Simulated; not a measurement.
All-electron atom: the neodymium ion Nd3+ in [Kr] 4d10 4f4 5s2 5p5 (not the ground configuration).

All-electron calculation, scalar-relativistic Kohn-Sham, PBE, spin-polarised, spherical densities, finite nucleus; open shells are filled with parallel spins first (spin-orbit coupling, left out, can overturn this in heavy ions); Fermi nuclear charge, rms radius 4.9123 fm. Program: a radial shooting solver on a logarithmic mesh with Libxc functionals.

Energy parts (hartree):
part                       energy
total                  -9621.4869
kinetic                10239.3182
electron-nucleus      -23313.8181
Hartree                 3674.5736
exchange-correlation    -221.5606

Orbitals (lengths in bohr, moments of r in powers of bohr; r(90%) holds 90 % of the orbital's charge):
orbital  occ.  eigenvalue (hartree)      <r^2>   <1/r>  r(90%)
1s up       1             -1595.805  0.0007600   66.04  0.0426
1s down     1             -1595.803  0.0007600   66.04  0.0426
2s up       1             -258.9119    0.01203   15.26   0.156
2s down     1             -258.9104    0.01203   15.26   0.156
2p up       3             -231.5684   0.009623   14.39   0.145
2p down     3             -231.5663   0.009623   14.39   0.145
3s up       1             -56.92101    0.08106   5.561   0.391
3s down     1             -56.87874    0.08098   5.564   0.390
3p up       3             -48.29561    0.08111   5.255   0.396
3p down     3             -48.25327    0.08101   5.258   0.396
3d up       5             -36.32282    0.06884   4.987   0.377
3d down     5             -36.28970    0.06871   4.990   0.377
4s up       1             -12.12138     0.4167   2.325   0.873
4s down     1             -12.00707     0.4162   2.326   0.872
4p up       3              -9.29826     0.4711   2.142   0.936
4p down     3              -9.18297     0.4704   2.142   0.935
4d up       5              -5.28477     0.5813   1.871    1.06
4d down     5              -5.16721     0.5804   1.872    1.06
4f up       4              -1.04951      1.352   1.293    1.76
4f down     0              -0.93495      1.445   1.277    1.83
5s up       1              -2.46430      2.343  0.9140    2.07
5s down     1              -2.36005      2.391  0.9041    2.09
5p up       3              -1.76069      3.092  0.7866    2.40
5p down     2              -1.67128      3.196  0.7726    2.44

The highest occupied level is 4f up at -28.559 eV. The electron density at the nucleus is 4.724e+05 e/bohr^3 (large components only). Spin moment in Bohr magnetons: 5.

Time and hardware: the calculation behind this took 0.37 s (wall time) on one thread (processor not recorded).
